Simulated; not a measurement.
**Molecular dynamics of FH6NSSi2**

The input (input.yaml):

```yaml
crystal:
  periodic: [false, false, false]
  atoms:
    - { symbol: "N", position_ang: [-1.625228, 0.381897, -1.077196] }
    - { symbol: Si, position_ang: [-0.012234, -0.383828, -1.1422] }
    - { symbol: Si, position_ang: [1.300235, 0.187362, 0.608494] }
    - { symbol: F, position_ang: [1.362818, 1.842664, 0.727304] }
    - { symbol: S, position_ang: [0.651848, -0.603643, 2.559133] }
    - { symbol: H, position_ang: [-2.294305, -0.052649, -0.441064] }
    - { symbol: H, position_ang: [-1.450245, 1.369714, -0.887492] }
    - { symbol: H, position_ang: [-0.033719, -1.779477, -1.098298] }
    - { symbol: H, position_ang: [0.451603, 0.052339, -2.422081] }
    - { symbol: H, position_ang: [2.615877, -0.309196, 0.33579] }
    - { symbol: H, position_ang: [-0.607676, -0.145064, 2.341185] }
basis:
  gaussian: { orbitals: STO-3G }
hamiltonian:
  xc: pbe0
  dispersion: d4
md:
  timestep: 0.25
  n_steps: 358
  ensemble: nvt_langevin
  temperature: 400.0
  initial_velocities: maxwell_boltzmann
  seed: 916346
  friction: 0.001
scf:
  lower_state_search: "off"
```

Command:

```bash
$ dft run input.yaml --threads 1 --pin off --max-ram 2048MiB --backend cpu --events-out ev --progress --plain --runs-dir out
```

It goes on from the last frame of an earlier run, with new velocities.

Output, in part (step lines, the closing report, with atoms numbered from 0):

```
md step     0: t =     0.00 fs  T =   363.6 K  F+E_penalty+E_count = -30520.74139544 eV  E_kin = 0.517040 eV  (12 SCF iters)
md step     1: t =     0.25 fs  T =   355.9 K  F+E_penalty+E_count = -30520.72935875 eV  E_kin = 0.506087 eV  (12 SCF iters)
md step     2: t =     0.50 fs  T =   349.3 K  F+E_penalty+E_count = -30520.71735047 eV  E_kin = 0.496681 eV  (12 SCF iters)
md step     3: t =     0.75 fs  T =   341.8 K  F+E_penalty+E_count = -30520.70660901 eV  E_kin = 0.485978 eV  (12 SCF iters)
md step     4: t =     1.00 fs  T =   335.3 K  F+E_penalty+E_count = -30520.69858251 eV  E_kin = 0.476702 eV  (12 SCF iters)
md step     5: t =     1.25 fs  T =   331.4 K  F+E_penalty+E_count = -30520.69424724 eV  E_kin = 0.471263 eV  (12 SCF iters)
md step     6: t =     1.50 fs  T =   324.4 K  F+E_penalty+E_count = -30520.69405395 eV  E_kin = 0.461192 eV  (12 SCF iters)
md step     7: t =     1.75 fs  T =   326.5 K  F+E_penalty+E_count = -30520.69800952 eV  E_kin = 0.464307 eV  (12 SCF iters)
[... lines left out ...]
md step   355: t =    88.75 fs  T =   351.2 K  F+E_penalty+E_count = -30520.73959013 eV  E_kin = 0.499381 eV  (12 SCF iters)
md step   356: t =    89.00 fs  T =   345.2 K  F+E_penalty+E_count = -30520.72866946 eV  E_kin = 0.490801 eV  (12 SCF iters)
md step   357: t =    89.25 fs  T =   333.1 K  F+E_penalty+E_count = -30520.71736405 eV  E_kin = 0.473582 eV  (12 SCF iters)
md step   358: t =    89.50 fs  T =   327.3 K  F+E_penalty+E_count = -30520.70658901 eV  E_kin = 0.465318 eV  (12 SCF iters)
Total energy: -30520.70660645 eV, -1121.6152801090 hartree
Atom 0 at    -1.841513    -0.443902    -1.319198 Å, force    -0.943726     1.556640     0.289404 eV/Å
Atom 1 at    -0.089579    -0.445484    -1.117440 Å, force     1.248697    -0.249526    -0.759967 eV/Å
Atom 2 at     1.321738     0.265200     0.552884 Å, force    -0.994474     0.590019    -0.253011 eV/Å
Atom 3 at     1.260433     1.916646     0.674473 Å, force     0.222163    -0.034286    -0.204769 eV/Å
Atom 4 at     0.963458    -0.457372     2.489108 Å, force     0.211663    -0.582093     0.774504 eV/Å
Atom 5 at    -2.340250    -0.658932    -0.382484 Å, force     0.435856     0.868167    -1.327447 eV/Å
Atom 6 at    -2.122934     0.551011    -1.663344 Å, force    -0.193353    -1.526919     1.186994 eV/Å
Atom 7 at     0.142267    -1.837537    -1.264125 Å, force     0.533979    -0.804059     0.246949 eV/Å
Atom 8 at     0.516610     0.122314    -2.325438 Å, force    -0.514686     0.039435     0.316187 eV/Å
Atom 9 at     2.662163    -0.170594     0.223693 Å, force     0.104458     0.024327    -0.056888 eV/Å
Atom 10 at    -0.310635    -0.029075     2.606894 Å, force    -0.110577     0.118295    -0.211957 eV/Å
Dipole moment:    -0.184816     0.237592     0.064618 e Å
```

The steps, from the saved trajectory:

```json
{"time (fs)": "0.0", "T (K)": "364", "potential energy less start (eV)": "0.000"}
{"time (fs)": "2.8", "T (K)": "365", "potential energy less start (eV)": "0.003"}
{"time (fs)": "5.5", "T (K)": "396", "potential energy less start (eV)": "-0.040"}
{"time (fs)": "8.2", "T (K)": "466", "potential energy less start (eV)": "-0.140"}
{"time (fs)": "11.0", "T (K)": "360", "potential energy less start (eV)": "0.009"}
{"time (fs)": "13.8", "T (K)": "420", "potential energy less start (eV)": "-0.065"}
{"time (fs)": "16.5", "T (K)": "337", "potential energy less start (eV)": "0.053"}
{"time (fs)": "19.2", "T (K)": "230", "potential energy less start (eV)": "0.193"}
{"time (fs)": "22.0", "T (K)": "351", "potential energy less start (eV)": "0.034"}
{"time (fs)": "24.8", "T (K)": "332", "potential energy less start (eV)": "0.073"}
{"time (fs)": "27.5", "T (K)": "361", "potential energy less start (eV)": "0.024"}
{"time (fs)": "30.2", "T (K)": "304", "potential energy less start (eV)": "0.096"}
{"time (fs)": "33.0", "T (K)": "429", "potential energy less start (eV)": "-0.078"}
{"time (fs)": "35.8", "T (K)": "359", "potential energy less start (eV)": "0.030"}
{"time (fs)": "38.5", "T (K)": "332", "potential energy less start (eV)": "0.054"}
{"time (fs)": "41.2", "T (K)": "420", "potential energy less start (eV)": "-0.060"}
{"time (fs)": "44.0", "T (K)": "336", "potential energy less start (eV)": "0.051"}
{"time (fs)": "46.8", "T (K)": "393", "potential energy less start (eV)": "-0.043"}
{"time (fs)": "49.5", "T (K)": "425", "potential energy less start (eV)": "-0.086"}
{"time (fs)": "52.2", "T (K)": "416", "potential energy less start (eV)": "-0.058"}
{"time (fs)": "55.0", "T (K)": "337", "potential energy less start (eV)": "0.059"}
{"time (fs)": "57.8", "T (K)": "320", "potential energy less start (eV)": "0.070"}
{"time (fs)": "60.5", "T (K)": "375", "potential energy less start (eV)": "-0.026"}
{"time (fs)": "63.2", "T (K)": "332", "potential energy less start (eV)": "0.037"}
{"time (fs)": "66.0", "T (K)": "348", "potential energy less start (eV)": "0.015"}
{"time (fs)": "68.8", "T (K)": "347", "potential energy less start (eV)": "-0.003"}
{"time (fs)": "71.5", "T (K)": "243", "potential energy less start (eV)": "0.146"}
{"time (fs)": "74.2", "T (K)": "186", "potential energy less start (eV)": "0.224"}
{"time (fs)": "77.0", "T (K)": "180", "potential energy less start (eV)": "0.226"}
{"time (fs)": "79.8", "T (K)": "196", "potential energy less start (eV)": "0.210"}
{"time (fs)": "82.5", "T (K)": "210", "potential energy less start (eV)": "0.192"}
{"time (fs)": "85.2", "T (K)": "279", "potential energy less start (eV)": "0.090"}
{"time (fs)": "88.0", "T (K)": "364", "potential energy less start (eV)": "-0.016"}
```

All steps were run. The mean temperature of the second half is 23 % below the set value. A run of 0.089 ps of so small a system gives no equilibrium averages. Limits of this set-up: minimal basis.

The same pairs are bonded in the first frame and the last. Pairs count as bonded within 1.25 times the sum of covalent radii (0.12 Å more for H–H).

Last frame:

```xyz
11
Properties=species:S:1:pos:R:3
N -1.841 -0.444 -1.319
Si -0.090 -0.446 -1.117
Si 1.322 0.265 0.553
F 1.260 1.917 0.674
S 0.964 -0.457 2.489
H -2.340 -0.659 -0.383
H -2.123 0.551 -1.663
H 0.142 -1.837 -1.264
H 0.517 0.122 -2.325
H 2.662 -0.171 0.224
H -0.311 -0.029 2.607
```

Run time: 22 min on 1 CPU thread of a shared host.
